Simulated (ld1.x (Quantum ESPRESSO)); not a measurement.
# Pseudopotential generation for silver: PAW, PBE, fully relativistic.

The input file (ld1.x (Quantum ESPRESSO) 7.5):

```
&input
   title='Ag', zed=47., rel=2, dft='PBE', iswitch=3,
   config='[Kr] 4d10 5s1 5p0', rel_dist='average',
   nld=5, rlderiv=4.70, eminld=-3.0, emaxld=5.0, deld=0.02
 /
 &inputp
   pseudotype=3, lpaw=.true., tm=.true., lloc=-1, rcloc=2.70,
   nlcc=.true., rcore=0.95,
   which_augfun='BESSEL', rmatch_augfun=0.75,
   file_pseudopw='Ag.UPF', file_wfcaegen='ae.wfc', file_wfcncgen='nc.wfc', file_beta='beta', file_chi='chi', file_wfcusgen='us.wfc'
 /
6
5S  1  0   1.00   0.00  1.50  2.00  0.0
5S  1  0   0.00   0.10  1.50  2.00  0.0
5P  2  1   0.00   0.00  3.65  4.35  0.0
5P  2  1   0.00   4.20  3.65  4.35  0.0
4D  3  2  10.00   0.00  1.00  1.15  0.0
4D  3  2   0.00   0.75  1.00  1.15  0.0
 &test
   configts(1)='4d10 5s1 5p0'
 /
```

Command:

```bash
ld1.x < Ag.in > Ag.out
```

Resulting log (shortened: banner, matrices, multipoles, cross overlaps and the repeated all-electron block are left out):

```
[... start of the log left out ...]
     Fully relativistic calculation: |psi|^2

     Wfc 5S LC norm =  0.99996362 SC norm =  0.00003607 missing  0.00000031
     Speed at rcutus      0.612 a.u.,  v/c =  0.004468,  (v/c)^2 =  0.00001996

     Wfc 5P LC norm =  0.99998759 SC norm =  0.00001237 missing  0.00000004
     Speed at rcutus      0.186 a.u.,  v/c =  0.001357,  (v/c)^2 =  0.00000184

     Wfc 5P LC norm =  0.99998901 SC norm =  0.00000984 missing  0.00000115
     Speed at rcutus      0.188 a.u.,  v/c =  0.001369,  (v/c)^2 =  0.00000187

     Wfc 4D LC norm =  0.99979230 SC norm =  0.00020770 missing  0.00000000
     Speed at rcutus      2.187 a.u.,  v/c =  0.015956,  (v/c)^2 =  0.00025460

     Wfc 4D LC norm =  0.99979835 SC norm =  0.00020164 missing  0.00000002
     Speed at rcutus      2.180 a.u.,  v/c =  0.015909,  (v/c)^2 =  0.00025311
      Wfc-us  5S rcutus= 2.013  Estimated cut-off energy=    29.59 Ry
      Wfc-us  5S rcutus= 2.013  Estimated cut-off energy=    10.56 Ry
      Wfc-us  5P rcutus= 4.370  Estimated cut-off energy=     3.99 Ry
      Wfc-us  5P rcutus= 4.370  Estimated cut-off energy=     3.96 Ry
      Wfc-us  5P rcutus= 4.370  Estimated cut-off energy=     8.24 Ry
      Wfc-us  5P rcutus= 4.370  Estimated cut-off energy=     8.06 Ry
      Wfc-us  4D rcutus= 1.162  Estimated cut-off energy=    83.30 Ry
      Wfc-us  4D rcutus= 1.162  Estimated cut-off energy=    83.18 Ry
      Wfc-us  4D rcutus= 1.162  Estimated cut-off energy=    86.40 Ry
      Wfc-us  4D rcutus= 1.162  Estimated cut-off energy=    86.11 Ry

     Required augmentation: BESSEL   radius:    0.750000
     Suggested rho cutoff for augmentation: 176.50 Ry

 %%%%%%%%%%%%%%%%%%%%%%%%%%%%%%%%%%%%%%%%%%%%%%%%%%%%%%%%%%%%%%%%%%%%%%%%%%%%%%
     Error in routine new_paw_hamiltonian (1):
     negative rho
 %%%%%%%%%%%%%%%%%%%%%%%%%%%%%%%%%%%%%%%%%%%%%%%%%%%%%%%%%%%%%%%%%%%%%%%%%%%%%%

     stopping ...
```

The run stopped because the spherical valence density built from the smooth waves and the augmentation charge turned negative at some radius.

The run took about 0.2 s on one core of a shared server CPU.
